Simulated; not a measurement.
Exchange energies: the exact (Fock) value of the Kohn-Sham orbitals and density-functional approximations, in hartree. Species: Rb+ [Kr]; Hg [Hg]; Ge4+ [Ar] 3d10; Cr [Ar] 3d5 4s1; Lr+ [Rn] 5f14 7s2. All-electron calculation, non-relativistic Kohn-Sham, r2SCAN, spin-polarised, spherical densities, point nucleus; meta-GGA in the generalised Kohn-Sham scheme. Program: a radial shooting solver on a logarithmic mesh with Libxc functionals. Every spin shell is full or empty, so the densities are truly spherical. Functionals are evaluated on that one density, not self-consistently.

functional       Rb+        Hg      Ge4+        Cr       Lr+
exact       -97.7577  -345.132  -76.3985  -47.6742  -519.692
LDA          -92.378   -332.07   -71.950   -44.596   -502.21
revPBE       -97.502   -344.30   -76.279   -47.715   -518.46
OPTX         -98.620   -351.72   -77.065   -47.990   -531.19
WC           -96.795   -343.04   -75.631   -47.206   -516.92
SOGGA        -95.269   -338.96   -74.392   -46.357   -511.37
APBE         -98.135   -346.04   -76.769   -48.054   -520.83
revTPSS      -96.941   -342.07   -75.855   -47.490   -515.21
MS2          -97.315   -342.89   -76.122   -47.714   -516.28
MVS          -97.810   -345.46   -76.460   -47.726   -519.96

Run times: 5 timed runs behind this took 0.34 to 0.66 s of wall time each (median 0.35 s), on one thread (processor not recorded).
